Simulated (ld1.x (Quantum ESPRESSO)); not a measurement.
**Building the PAW potential for uranium (BP86, non-relativistic).**

```json
{
  "Element": "U (Z = 92)",
  "Generator": "ld1.x (Quantum ESPRESSO) 7.5",
  "Type": "PAW",
  "Functional": "BP86",
  "Relativity": "non-relativistic",
  "Frozen core": "[Xe] 4f14",
  "Valence charge": "24",
  "Reference configuration": "5d10 5f3 6s2 6p6 6d1 7s0 7p0 (charge +2)",
  "Partial waves": "6s (bound): rcut 2.60, rcutus 2.95 bohr; 7s (bound, empty): rcut 2.60, rcutus 2.95 bohr; 6p (bound): rcut 2.35, rcutus 2.70 bohr; 7p (bound, empty): rcut 2.35, rcutus 2.70 bohr; 5d (bound): rcut 1.30, rcutus 1.40 bohr; 6d (bound): rcut 1.30, rcutus 1.40 bohr; 5f (bound): rcut 1.70, rcutus 1.80 bohr; 5f channel at 1.55 Ry: rcut 1.70, rcutus 1.80 bohr",
  "Local potential": "all-electron potential smoothed inside 1.85 bohr (lloc = -1)",
  "Core correction": "Bessel-smoothed model core inside 1.35 bohr",
  "Augmentation charge": "BESSEL, radius 1.35 bohr"
}
```

All-electron outer shells of the reference configuration (BP86, non-relativistic, ld1.x):

```csv
shell,level (eV),outermost node (bohr),outermost maximum (bohr)
5s,-252.56,0.43,0.72
5p,-203.27,0.43,0.74
5d,-117.34,0.43,0.80
6s,-48.02,0.88,1.53
6p,-34.29,0.93,1.70
5f,-21.93,0.43,0.99
6d,-15.03,1.06,2.21
7s,-12.61,1.98,3.59
7p,-9.46,2.24,4.17
```

Question: Is a potential produced?

Answer: No. ld1.x (Quantum ESPRESSO) 7.5 stopped with "compute_chi: n is too large": near the origin the numerical χ = (ε − T − V_loc)φ did not join its small-r series within 0.05 bohr.

Cost: the calculation behind this lasted 0.08 s of wall time on one thread (processor not recorded).
